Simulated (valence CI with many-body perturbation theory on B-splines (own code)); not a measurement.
**Es LXIX: electric-dipole lines**

Calculated by relativistic CI+MBPT: three valence electrons over a frozen Dirac-Fock core [Ar] 3d10, a basis of 11 s, 11 p, 9 d, 7 f, 5 g, 2 h, 1 i functions for each j, with the one-electron correlation potential Σ1, the two-electron term Σ2, the three-electron term Σ3, Breit, model QED; selected CI, second order for the rest (own B-spline code, finite nucleus).

No measured spectrum was set against this ion. As an estimate, large intervals hold to a few tenths of a per cent, small ones and those within an open d or f shell to about a per cent.

Lines 101 to 150 of 282 in falling wavelength, among levels below 122.59 Ry, chosen from the strongest by gf and those to the six lowest levels. Wavelengths and rates use the calculated energies. Electric multipoles are in the length gauge, E1 and E2 with the static RPA response of the core. Weak lines are less certain than strong ones. Lines between different terms over intervals too small for the method are left out, as are lines whose strength nearly cancels. The highest levels of a list are the least certain.

Levels are named by their leading jj configuration (3d3/2^4 stands for four electrons in 3d with j = 3/2), which in mixed levels can hold well under half, so a name can repeat and another be missing. Letters in brackets count levels of one name in rising energy.

```csv
λ vac (nm),Upper,Lower,A (s⁻¹),S (a.u.) with core polarisation,S without
3.589,(4s 4p1/2 4f5/2) J=3/2,(4s 4p1/2 4d3/2) J=3/2 [b],1.81e+11,1.65e-02,1.72e-02
3.587,(4s 4p1/2 4d5/2) J=7/2,(4s 4p1/2 4p3/2) J=5/2,9.56e+11,1.74e-01,1.82e-01
3.575,(4s^2 4d5/2) J=5/2,(4s^2 4p3/2) J=3/2,1.22e+12,1.65e-01,1.72e-01
3.559,(4p1/2 4p3/2 4d5/2) J=5/2 [b],(4p1/2 4p3/2^2) J=5/2,2.39e+11,3.19e-02,3.33e-02
3.556,(4s 4p1/2 4d5/2) J=5/2 [a],(4s 4p1/2 4p3/2) J=3/2 [a],1.13e+12,1.50e-01,1.56e-01
3.555,(4p1/2 4p3/2 4d5/2) J=7/2 [b],(4p1/2 4p3/2^2) J=5/2,1.70e+12,3.02e-01,3.15e-01
3.548,(4s 4p1/2 4f5/2) J=3/2,(4s 4p1/2 4d3/2) J=1/2,6.30e+11,5.56e-02,5.79e-02
3.548,(4s 4p3/2 4d5/2) J=3/2 [b],(4s 4p3/2^2) J=1/2,1.02e+12,9.02e-02,9.41e-02
3.546,(4s 4p3/2 4d5/2) J=5/2 [b],(4s 4p3/2^2) J=3/2,2.06e+12,2.72e-01,2.84e-01
3.542,(4s^2 4f5/2) J=5/2,(4s^2 4d3/2) J=3/2,6.76e+11,8.90e-02,9.27e-02
3.541,(4p1/2^2 4f7/2) J=7/2,(4s 4p3/2^2) J=5/2,1.39e+11,2.43e-02,2.54e-02
3.540,(4p1/2 4p3/2 4d5/2) J=5/2 [b],(4p1/2 4p3/2^2) J=3/2,1.90e+12,2.49e-01,2.60e-01
3.537,(4s 4p3/2 4d5/2) J=7/2 [a],(4s 4p3/2^2) J=5/2,9.88e+11,1.73e-01,1.80e-01
3.518,(4s 4p3/2 4d5/2) J=3/2 [a],(4s 4p3/2^2) J=5/2,2.07e+11,1.78e-02,1.86e-02
3.498,(4p1/2 4p3/2 4d5/2) J=3/2 [b],(4p1/2 4p3/2^2) J=5/2,1.27e+11,1.07e-02,1.12e-02
3.497,(4s 4p1/2 4d5/2) J=5/2 [b],(4s 4p1/2 4p3/2) J=5/2,2.24e+11,2.83e-02,2.96e-02
3.474,(4s 4p1/2 4d5/2) J=3/2,(4s 4p1/2 4p3/2) J=5/2,3.21e+10,2.65e-03,2.78e-03
3.433,(4p1/2^2 4f5/2) J=5/2,(4p1/2^2 4d3/2) J=3/2,8.69e+11,1.04e-01,1.08e-01
3.430,(4s 4p1/2 4f5/2) J=7/2,(4s 4p1/2 4d3/2) J=5/2,7.66e+11,1.22e-01,1.27e-01
3.420,(4s 4p3/2 4d5/2) J=7/2 [b],(4s 4p3/2^2) J=5/2,1.01e+12,1.60e-01,1.67e-01
3.411,(4s 4p1/2 4f5/2) J=5/2 [a],(4s 4p1/2 4d3/2) J=3/2 [a],8.40e+11,9.88e-02,1.03e-01
3.369,(4s 4p1/2 4d5/2) J=5/2 [b],(4s 4p1/2 4p3/2) J=3/2 [a],1.11e+10,1.26e-03,1.32e-03
3.366,(4s 4p1/2 4f5/2) J=5/2 [b],(4s 4p1/2 4d3/2) J=5/2,1.83e+11,2.06e-02,2.15e-02
3.348,(4s 4p1/2 4d5/2) J=3/2,(4s 4p1/2 4p3/2) J=3/2 [a],1.13e+11,8.40e-03,8.78e-03
3.265,(4s 4p3/2 4d5/2) J=5/2 [b],(4s 4p3/2^2) J=5/2,8.87e+10,9.14e-03,9.56e-03
2.902,(4s^2 4f5/2) J=5/2,(4s 4p1/2 4p3/2) J=3/2 [b],7.37e+10,5.33e-03,5.57e-03
2.789,(4s^2 4f5/2) J=5/2,(4s 4p1/2 4p3/2) J=5/2,1.79e+07,1.15e-06,1.21e-06
2.707,(4s^2 4f5/2) J=5/2,(4s 4p1/2 4p3/2) J=3/2 [a],2.80e+09,1.65e-04,1.72e-04
2.613,(4s^2 4f7/2) J=7/2,(4s 4p1/2 4p3/2) J=5/2,2.04e+08,1.43e-05,1.51e-05
2.119,(4p1/2^2 4d3/2) J=3/2,(4s^2 4p3/2) J=3/2,9.78e+08,1.84e-05,1.92e-05
1.996,(4s 4p1/2 4p3/2) J=3/2 [a],(4s^2 4p1/2) J=1/2,7.81e+10,1.23e-03,1.28e-03
1.990,(4p1/2 4p3/2 4d5/2) J=7/2 [a],(4s 4p1/2 4d5/2) J=5/2 [b],3.84e+11,1.20e-02,1.25e-02
1.985,(4s 4p3/2 4d5/2) J=5/2 [a],(4s^2 4d5/2) J=5/2,1.43e+12,3.32e-02,3.47e-02
1.973,(4s 4p3/2^2) J=5/2,(4s^2 4p3/2) J=3/2,2.30e+12,5.22e-02,5.47e-02
1.966,(4p1/2 4p3/2 4d5/2) J=3/2 [a],(4s 4p1/2 4d5/2) J=3/2,3.32e+12,4.98e-02,5.21e-02
1.962,(4p1/2 4p3/2 4d5/2) J=7/2 [a],(4s 4p1/2 4d5/2) J=7/2,3.83e+11,1.14e-02,1.20e-02
1.961,(4s 4p3/2 4d5/2) J=7/2 [a],(4s^2 4d5/2) J=5/2,7.54e+11,2.25e-02,2.35e-02
1.959,(4p1/2 4p3/2^2) J=3/2,(4s 4p1/2 4p3/2) J=1/2,4.61e+12,6.85e-02,7.17e-02
1.955,(4s 4p3/2 4d5/2) J=3/2 [a],(4s^2 4d5/2) J=5/2,8.87e+11,1.31e-02,1.37e-02
1.952,(4p1/2 4p3/2 4d5/2) J=5/2 [a],(4s 4p1/2 4d5/2) J=5/2 [b],3.24e+12,7.15e-02,7.49e-02
1.951,(4p1/2 4p3/2^2) J=3/2,(4s 4p1/2 4p3/2) J=3/2 [b],7.88e+11,1.15e-02,1.21e-02
1.947,(4p1/2 4p3/2 4d5/2) J=9/2,(4s 4p1/2 4d5/2) J=7/2,3.85e+12,1.40e-01,1.47e-01
1.945,(4p1/2 4p3/2^2) J=5/2,(4s 4p1/2 4p3/2) J=3/2 [b],4.41e+12,9.61e-02,1.01e-01
1.940,(4p1/2 4p3/2 4d3/2) J=5/2 [a],(4s 4p1/2 4d3/2) J=5/2,1.99e+12,4.30e-02,4.50e-02
1.930,(4p1/2 4p3/2 4d5/2) J=7/2 [a],(4s 4p1/2 4d5/2) J=5/2 [a],5.28e+12,1.50e-01,1.57e-01
1.929,(4p1/2 4p3/2 4d3/2) J=3/2 [a],(4s 4p1/2 4d3/2) J=5/2,1.33e+12,1.89e-02,1.98e-02
1.925,(4p1/2 4p3/2 4d5/2) J=5/2 [a],(4s 4p1/2 4d5/2) J=7/2,1.09e+12,2.31e-02,2.42e-02
1.925,(4s 4p3/2 4d5/2) J=7/2 [b],(4s^2 4d5/2) J=5/2,7.67e+12,2.16e-01,2.26e-01
1.923,(4p1/2 4p3/2 4d3/2) J=3/2 [b],(4s 4p1/2 4d3/2) J=3/2 [b],1.44e+12,2.02e-02,2.12e-02
1.919,(4p1/2 4p3/2 4d5/2) J=5/2 [b],(4s 4p1/2 4d5/2) J=3/2,2.04e+12,4.26e-02,4.46e-02
```

The calculation behind this needed 2.1 min of wall time on one thread of Arm Neoverse V1. The host was shared with other jobs, which can slow a run.
